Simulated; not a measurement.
Stretching the B1–H2 bond in CH7BO (SMILES B.CO) (multiplicity 1 held, fragments rigid). Energies count from the point at 1.208 Å.
Geometry at that point (charge 0, multiplicity 1):
```xyz
10

B     -1.2861    -0.2823    -0.5995
H     -1.7088    -0.7520     0.4302
H     -1.5722     0.8701    -0.7846
H     -1.3685    -1.0016    -1.5600
C      0.7950     0.5093     0.8131
O      0.3680    -0.2163    -0.3603
H      0.3460     0.0755     1.7062
H      0.4384     1.5256     0.6783
H      1.8823     0.4912     0.8649
H      0.6992    -1.1226    -0.3330
```

| level | energy at R = 3.866 Å (kcal/mol) | cost |
|---|---|---|
| R-HF/cc-pVDZ | 149.47 | - |
| U-HF/cc-pVDZ | 85.90 | - |
| R-MP2/cc-pVDZ | 137.84 | - |
| U-MP2/cc-pVDZ | 102.23 | - |
| R-SCS-MP2/cc-pVDZ | 134.57 | - |
| U-SCS-MP2/cc-pVDZ | 104.46 | - |
| R-CCSD/cc-pVDZ | 113.41 | - |
| U-CCSD/cc-pVDZ | 104.54 | - |
| R-CCSD(T)/cc-pVDZ | 87.53 | - |
| U-CCSD(T)/cc-pVDZ | 104.75 | - |
| CASSCF(2,2)/cc-pVDZ | 93.95 | - |
| SC-NEVPT2 on CASSCF(2,2)/cc-pVDZ | 100.53 | ×1 |
| FIC-MRCISD on CASSCF(2,2)/cc-pVDZ | 102.01 | - |
| FIC-MRCISD+Q on CASSCF(2,2)/cc-pVDZ | 103.64 | ×2 |

The rows run from 85.90 (U-HF/cc-pVDZ) to 149.47 kcal/mol (R-HF/cc-pVDZ). In cc-pVDZ the value moves R-HF 149.47, R-MP2 137.84, R-CCSD 113.41, R-CCSD(T) 87.53, a shift of -61.94 from R-HF to R-CCSD(T). With the bond this far stretched, R-CCSD ends too high and R-CCSD(T) falls too low (U-CCSD(T) gives 104.75, FIC-MRCISD+Q 103.64): this is a failure of coupled cluster on a closed-shell reference, and neither value is the bond's true energy.

Restricted levels (R-, RO-) in cc, def2 and unpolarised 6-31G sets keep to the state of the molecule at rest. Unrestricted levels (U-) break spin symmetry where that is lower. Active spaces are followed from a long bond inwards. Levels need not reach the same state.

Correlated levels freeze the cores.

Doubts at one or more of the structures used: a restricted determinant that unrestricted orbitals would lower (R-HF/cc-pVDZ, R-MP2/cc-pVDZ, R-SCS-MP2/cc-pVDZ, R-CCSD/cc-pVDZ, R-CCSD(T)/cc-pVDZ); a spin-contaminated determinant (U-HF/cc-pVDZ, U-MP2/cc-pVDZ, U-SCS-MP2/cc-pVDZ, U-CCSD/cc-pVDZ, U-CCSD(T)/cc-pVDZ); other coupled-cluster roots lie near (R-CCSD/cc-pVDZ, R-CCSD(T)/cc-pVDZ); T1 above 0.05 (R-CCSD/cc-pVDZ, R-CCSD(T)/cc-pVDZ).

Programs: an electronic-structure code (Gaussian basis) for Hartree–Fock, density functionals and correlated methods.

Costs are rough ratios of core time to FIC-NEVPT4(SD) on CASSCF(2,2)/cc-pVDZ (about 4 s over the structures, on one shared machine); a dash marks a level with no comparable run of its own.

The program is a quantum-chemistry and plane-wave code.
